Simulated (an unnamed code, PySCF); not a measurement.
Energy difference 2 R1 → P1, each structure at its B3LYP-D3(BJ)/def2-TZVP stationary point, reached from a drawn start (curvature not checked).
R1, CH4 (SMILES C) (charge 0, multiplicity 1):
| atom | x (Å) | y (Å) | z (Å) |
|---|---|---|---|
| C | 0.0000 | 0.0000 | 0.0000 |
| H | 0.6289 | 0.6289 | 0.6289 |
| H | -0.6289 | -0.6289 | 0.6289 |
| H | 0.6289 | -0.6289 | -0.6289 |
| H | -0.6289 | 0.6289 | -0.6289 |
P1, C2H8 (SMILES C.C) (charge 0, multiplicity 1, Z-matrix in Å and degrees):
```
C
H 1 1.0890
H 1 1.0892 2 109.44
H 1 1.0892 2 109.44 3 120.00
H 1 1.0892 2 109.44 4 120.00
H 2 2.5236 4 144.88 1 -179.78
C 6 1.0890 3 165.52 1 179.34
H 7 1.0892 6 109.44 3 -89.31
H 7 1.0892 6 109.44 8 120.00
H 7 1.0892 6 109.44 9 120.00
```

P less R. No zero-point or thermal terms. One arrangement of each flexible species, with no search for the lowest. No counterpoise correction.

Correlated levels freeze the cores. CBS(a, b) extrapolates the correlation energy as X⁻³ and adds the Hartree–Fock energy of set b.

Run with the unnamed code with Gaussian orbitals; PySCF for the D3/D4 terms. No computed number here is a measurement.

The comparison value is -0.7 kJ/mol (MP2/CBS(aug-cc-pVTZ, aug-cc-pVQZ) + ΔCCSD(T)/aug-cc-pVTZ). It is a level with limits of its own, not the exact answer.

Question: Order these levels by how close they come to the comparison value for the reaction energy, closest first: CCSD(T)/aug-cc-pVDZ, BLYP-D4/def2-TZVPPD, BHLYP/def2-TZVPPD. Give each level's value less the comparison value.

Answer: BLYP-D4/def2-TZVPPD (0.2 kJ/mol), BHLYP/def2-TZVPPD (1.0 kJ/mol), CCSD(T)/aug-cc-pVDZ (-1.8 kJ/mol)
